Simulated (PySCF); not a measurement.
**methyl divinyl acetylene (C=C(C#CC=C)C, C7H8)**

Geometry:
| atom | x (Å) | y (Å) | z (Å) |
| --- | --- | --- | --- |
| C1 | 3.429 | 0.386 | 0.100 |
| C2 | 2.532 | -0.325 | -0.578 |
| C3 | 1.143 | -0.162 | -0.429 |
| C4 | -0.050 | -0.020 | -0.299 |
| C5 | -1.449 | 0.124 | -0.162 |
| C6 | -1.970 | 1.160 | 0.493 |
| C7 | -2.278 | -0.954 | -0.798 |
| H8 | 4.487 | 0.235 | -0.034 |
| H9 | 3.129 | 1.140 | 0.809 |
| H10 | 2.841 | -1.082 | -1.290 |
| H11 | -3.035 | 1.279 | 0.600 |
| H12 | -1.348 | 1.918 | 0.939 |
| H13 | -3.337 | -0.761 | -0.648 |
| H14 | -2.072 | -1.007 | -1.866 |
| H15 | -2.027 | -1.922 | -0.364 |

Computed with PySCF, GIAO wB97X-D/pcSseg-1 magnetisability, rotational g tensor and spin-rotation constants, non-relativistic, gas phase. Geometry: GFN2-xTB.

Task: Give the nuclear spin-rotation constants along the inertial axes (H = +C I·J) beside the isotropic shieldings.

Result: Rotational constants 7.8374, 1.1578, 1.0169 GHz. A star marks the isotopologue with that one atom substituted, in its own axes.
| atom | isotope | Caa (kHz) | Cbb (kHz) | Ccc (kHz) | mean (kHz) | σ (ppm) |
| --- | --- | --- | --- | --- | --- | --- |
| H8 | 1H | 0.725 | -0.113 | -0.118 | 0.165 | 26.0 |
| H9 | 1H | -0.654 | 0.090 | -0.114 | -0.226 | 25.8 |
| H10 | 1H | -0.663 | 0.082 | -0.105 | -0.229 | 25.7 |
| H11 | 1H | 0.751 | -0.115 | -0.121 | 0.171 | 26.2 |
| H12 | 1H | -0.227 | 0.028 | -0.119 | -0.106 | 26.1 |
| H13 | 1H | 0.234 | -0.117 | -0.120 | -0.001 | 30.0 |
| H14 | 1H | -0.832 | -0.063 | -0.025 | -0.307 | 29.7 |
| H15 | 1H | -0.818 | -0.077 | -0.015 | -0.303 | 29.7 |
| C1 | 13C* | 3.442 | 0.442 | 0.141 | 1.342 | 49.9 |
| C2 | 13C* | 3.231 | 0.427 | 0.134 | 1.264 | 61.0 |
| C3 | 13C* | 0.701 | 0.396 | 0.359 | 0.485 | 91.1 |
| C4 | 13C* | 0.716 | 0.396 | 0.375 | 0.496 | 87.5 |
| C5 | 13C* | 3.901 | 0.388 | 0.131 | 1.474 | 51.3 |
| C6 | 13C* | 3.575 | 0.371 | 0.158 | 1.368 | 55.3 |
| C7 | 13C* | 1.130 | 0.170 | 0.172 | 0.491 | 160.1 |

For the geometry as given, no vibrational averaging.

Task: How do the rotational constants and the g tensor change when H8, H9, H10, H11, H12, H13, H14, H15 are replaced by deuterium?

Result: Constants 5.9583, 0.9951, 0.8635 GHz; g -0.0498, -0.0070, 0.0016, against -0.0656, -0.0082, 0.0019 before.

Timing: the PySCF run behind this (15 atoms in its input) took 20 s on one thread of Arm Neoverse V2, with a peak memory of 0.81 GiB. The host was shared, so the time is rough.
